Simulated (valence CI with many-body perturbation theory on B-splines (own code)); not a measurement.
**Level structure of Md⁶⁸⁺**

Method: configuration interaction combined with many-body perturbation theory (CI+MBPT): five valence electrons over a frozen Dirac-Fock core [Ar] 3d10, radial functions for each j: 9 s, 9 p, 8 d, 6 f, 3 g, 1 h, with the one-electron correlation potential Σ1 (screened to all orders), the two-electron term Σ2, the three-electron term Σ3, Breit, model QED; selected single and double excitations, second order for the rest, scaled by the run's own slope (own B-spline code, finite nucleus).

No measured spectrum was set against this ion. As an estimate, large intervals hold to a few tenths of a per cent, small ones and those within an open d or f shell to about a per cent. Among the levels kept, up to 670 cm⁻¹ of a level comes from second order outside the variational space, and about a tenth of that is noise between levels of different J, which matters for small intervals.

Levels 1 to 33 of 33, with energies above the lowest level, (4s^2 4p1/2^2 4p3/2) J=3/2. "Leading %" is the weight of the configuration and term that name the level; weights of strongly mixed levels are sums over their largest components and can fall short, so below about 35 % the name and the second component can differ from the true leading terms, or belong to a minority configuration. In the jj column 3d3/2^4 stands for four electrons in 3d with j = 3/2. Lifetimes count E1, E2, E3, M1 and M2 decay at the calculated energies, and are blank where another channel may lead or the interval is too uncertain; long ones can be off by a factor of two.

```tsv
No.	Configuration	Term	J	E (× 10³ cm⁻¹)	Leading %	Second component	g	Lifetime	Leading jj
1	4s2.4p3	2P°	3/2	0.00	49	27 % 4s2.4p3 2D°	1.332		4s^2 4p1/2^2 4p3/2 (100 %)
2	4s2.4p2.4d	2D	3/2	2054.7	43	32 % 4s2.4p2.4d 4F	0.783	17.1 ps	4s^2 4p1/2^2 4d3/2 (100 %)
3	4s2.4p2.4d	2D	5/2	2970.6	36	19 % 4s2.4p2.4d 4D	1.193	860 fs	4s^2 4p1/2^2 4d5/2 (99 %)
4	4s2.4p3	4S°	3/2	4114.3	55	44 % 4s2.4p3 2D°	1.457	821 ps	4s^2 4p1/2 4p3/2^2 (100 %)
5	4s2.4p3	2D°	5/2	4177.9	99		1.188	2.46 ns	4s^2 4p1/2 4p3/2^2 (99 %)
6	4s2.4p3	2P°	1/2	4266.1	99		0.649	1.29 ns	4s^2 4p1/2 4p3/2^2 (99 %)
7	4s2.4p2.4f	2F°	5/2	5196.4	41	30 % 4s2.4p2.4f 4G°	0.845	1.05 ps	4s^2 4p1/2^2 4f5/2 (99 %)
8	4s2.4p2.4f	2F°	7/2	5481.4	37	17 % 4s2.4p2.4f 4F°	1.135	1.95 ps	4s^2 4p1/2^2 4f7/2 (99 %)
9	4s.4p4	4P	5/2	5551.6	67	30 % 4s.4p4 2D	1.459	573 fs	4s 4p1/2^2 4p3/2^2 (97 %)
10	4s.4p4	2S	1/2	5745.0	62	23 % 4s.4p4 4P	2.017	234 fs	4s 4p1/2^2 4p3/2^2 (94 %)
11	4s.4p4	2P	3/2	5759.4	46	31 % 4s.4p4 2D	1.177	127 fs	4s 4p1/2^2 4p3/2^2 (89 %)
12	4s2.4p2.4d	4F	5/2	6153.1	46	44 % 4s2.4p2.4d 2F	0.959	23.6 ps	4s^2 4p1/2 4p3/2 4d3/2 (99 %)
13	4s2.4p2.4d	4F	3/2	6165.5	40	26 % 4s2.4p2.4d 4D	0.890	1.24 ps	4s^2 4p1/2 4p3/2 4d3/2 (98 %)
14	4s2.4p2.4d	4D	1/2	6165.6	80	13 % 4s2.4p2.4d 2P	0.191	24.2 ps	4s^2 4p1/2 4p3/2 4d3/2 (99 %)
15	4s2.4p2.4d	2G	7/2	6222.8	56	25 % 4s2.4p2.4d 2F	1.012	101 ps	4s^2 4p1/2 4p3/2 4d3/2 (99 %)
16	4s2.4p2.4d	2D	5/2	6410.0	38	24 % 4s2.4p2.4d 2F	1.142	63.1 fs	4s^2 4p1/2 4p3/2 4d3/2 (97 %)
17	4s2.4p2.4d	2D	3/2	6441.0	35	26 % 4s2.4p2.4d 2P	1.188	43.2 fs	4s^2 4p1/2 4p3/2 4d3/2 (91 %)
18	4s2.4p2.4d	2P	1/2	6449.6	39	33 % 4s2.4p2.4d 4P	1.677	54.8 fs	4s^2 4p1/2 4p3/2 4d3/2 (95 %)
19	4s2.4p2.4d	4D	7/2	6971.1	48	36 % 4s2.4p2.4d 4F	1.305	280 ps	4s^2 4p1/2 4p3/2 4d5/2 (100 %)
20	4s2.4p2.4d	2G	9/2	7046.1	65	35 % 4s2.4p2.4d 4F	1.178	4.91 ns	4s^2 4p1/2 4p3/2 4d5/2 (100 %)
21	4s2.4p2.4d	2P	3/2	7061.2	47	23 % 4s2.4p2.4d 4P	1.324	1.14 ps	4s^2 4p1/2 4p3/2 4d5/2 (99 %)
22	4s2.4p2.4d	2F	5/2	7085.5	38	26 % 4s2.4p2.4d 2D	1.107	1.20 ps	4s^2 4p1/2 4p3/2 4d5/2 (99 %)
23	4s2.4p2.4d	4P	5/2	7200.4	41	37 % 4s2.4p2.4d 2D	1.292	376 fs	4s^2 4p1/2 4p3/2 4d5/2 (98 %)
24	4s2.4p2.4d	2F	7/2	7222.2	67	17 % 4s2.4p2.4d 4F	1.134	470 fs	4s^2 4p1/2 4p3/2 4d5/2 (98 %)
25	4s2.4p2.4d	2D	3/2	7254.7	60	22 % 4s2.4p2.4d 2P	0.936	695 fs	4s^2 4p1/2 4p3/2 4d5/2 (99 %)
26	4s2.4p2.4d	2P	1/2	7270.5	55	38 % 4s2.4p2.4d 2S	1.215	563 fs	4s^2 4p1/2 4p3/2 4d5/2 (98 %)
27	4s.4p3.4d	4D°	5/2	7580.9	29	17 % 4s.4p3.4d 6D°	1.242	6.99 ps	4s 4p1/2^2 4p3/2 4d3/2 (98 %)
28	4s.4p3.4d	4D°	3/2	7587.9	29	20 % 4s.4p3.4d 6D°	1.248	2.37 ps	4s 4p1/2^2 4p3/2 4d3/2 (98 %)
29	4s.4p3.4d	4P°	1/2	7592.6	48	25 % 4s.4p3.4d 6D°	2.297	9.00 ps	4s 4p1/2^2 4p3/2 4d3/2 (98 %)
30	4s.4p3.4d	2F°	7/2	7650.1	25	22 % 4s.4p3.4d 4F°	1.220	6.82 ps	4s 4p1/2^2 4p3/2 4d3/2 (97 %)
31	4s.4p3.4d	2D°	3/2	7766.0	33	14 % 4s.4p3.4d 4D°	1.004	229 fs	4s 4p1/2^2 4p3/2 4d3/2 (92 %)
32	4s.4p3.4d	2F°	5/2	7826.9	35	21 % 4s.4p3.4d 4G°	0.924	115 fs	4s 4p1/2^2 4p3/2 4d3/2 (95 %)
33	4s.4p3.4d	4D°	1/2	7835.3	45	29 % 4s.4p3.4d 2P°	0.542	141 fs	4s 4p1/2^2 4p3/2 4d3/2 (95 %)
```

The ionisation energy to 4s2.4p2 3P_0 of the next ion comes out as 4975.8 eV (NIST: 4970 ± 50 eV (theoretical)). All 33 levels together are meant to be complete up to 8076.6 × 10³ cm⁻¹.

Cost: the run behind this took 71 s (wall time) on one thread of Arm Neoverse V1. The host was shared with other jobs.
